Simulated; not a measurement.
`CN[BH][AlH2]` + `C[Si]1(Cl)CC1` → `C[Si]1([AlH2])CC1` + `CNBCl`  (redistribution)

Program: an electronic-structure code. Geometries: PBE0-D4/def2-TZVP. ΔE: electronic, gas phase. CBS: MP2 limit from def2 TZ/QZ plus the TZ coupled-cluster correction, frozen cores. One conformer a species, not always the lowest.

`CN[BH][AlH2]`:

Cartesian coordinates in Å:
```
C -1.507 -1.076 -0.608
N -0.353 -0.219 -0.439
B 0.273 0.123 0.751
Al 1.967 1.419 0.660
H -2.336 -0.539 -1.079
H -1.831 -1.428 0.371
H -1.270 -1.945 -1.230
H 0.000 0.146 -1.313
H -0.207 -0.351 1.749
H 2.453 1.945 -0.776
H 2.813 1.926 1.913
```

`C[Si]1(Cl)CC1`:

Z-matrix (Å, degrees):
```
C
Si 1 1.851
H 1 1.092 2 109.3
H 1 1.092 2 110.8 3 -119.8
H 1 1.092 2 110.8 3 119.8
Cl 2 2.052 1 111.4 3 179.9
C 2 1.827 1 123.6 3 31.0
C 2 1.827 1 123.6 3 -31.2
H 7 1.085 2 119.9 1 145.8
H 7 1.086 2 120.5 1 -2.1
H 8 1.086 2 120.4 1 2.1
H 8 1.085 2 120.0 1 -145.8
```

`C[Si]1([AlH2])CC1`:

Z-matrix (Å, degrees):
```
C
Si 1 1.877
H 1 1.093 2 109.8
H 1 1.092 2 111.3 3 119.7
H 1 1.092 2 111.3 3 -119.7
Al 2 2.404 1 125.5 3 179.9
C 2 1.885 1 114.5 3 -26.3
C 2 1.885 1 114.5 3 26.0
H 6 1.590 2 123.6 1 0.0
H 6 1.590 2 117.0 1 -180.0
H 7 1.084 2 119.6 1 -149.5
H 7 1.086 2 116.3 1 -8.0
H 8 1.086 2 116.3 1 8.0
H 8 1.084 2 119.6 1 149.5
```

`CNBCl`:

Z-matrix (Å, degrees):
```
C
N 1 1.445
H 1 1.094 2 111.4
H 1 1.094 2 111.4 3 121.0
H 1 1.090 2 109.2 3 -119.5
B 2 1.381 1 126.0 3 119.4
H 2 1.009 1 115.0 3 -60.6
Cl 6 1.771 2 119.6 1 -180.0
H 6 1.192 2 121.5 1 0.0
```

| species | CCSD(T)/CBS(def2) energy (Eh) |
| --- | --- |
| `CN[BH][AlH2]` | -363.77062 |
| `C[Si]1(Cl)CC1` | -867.26126 |
| `C[Si]1([AlH2])CC1` | -650.63035 |
| `CNBCl` | -580.41629 |

(1) Work out ΔE.

Largest T1 diagnostic among the species: 0.014.

Answers

(1) ΔE = (-650.63035) + (-580.41629) − (-363.77062) − (-867.26126) = -0.01476 Eh = -9.3 kcal/mol.

From PBE to PBE0 (25 % exact exchange), in def2-TZVPP and without D4, ΔE moves by +0.9 kcal/mol. In def2-TZVPP, CCSD(T) changes the Hartree–Fock value by −2.5 kcal/mol (the triples alone add −0.7 kcal/mol) and MP2 changes it by −2.9 kcal/mol.

Wall times of runs on species here (9 to 14 atoms): PBE0-D4/def2-TZVPP single point (4 runs), 3 to 4.6 s each; PBE0-D4/def2-TZVP relaxation (4 runs), 18 to 48 s each; PBE0-D4/def2-TZVP vibrational analysis (3 runs), 2 to 3.1 min each; CCSD(T)/def2-TZVPP single point (4 runs), 78 s to 16 min each. They ran on 2 to 4 threads of Arm Neoverse V1 or Arm Neoverse V2 (where recorded). Some hosts were shared, and the program was a development build.
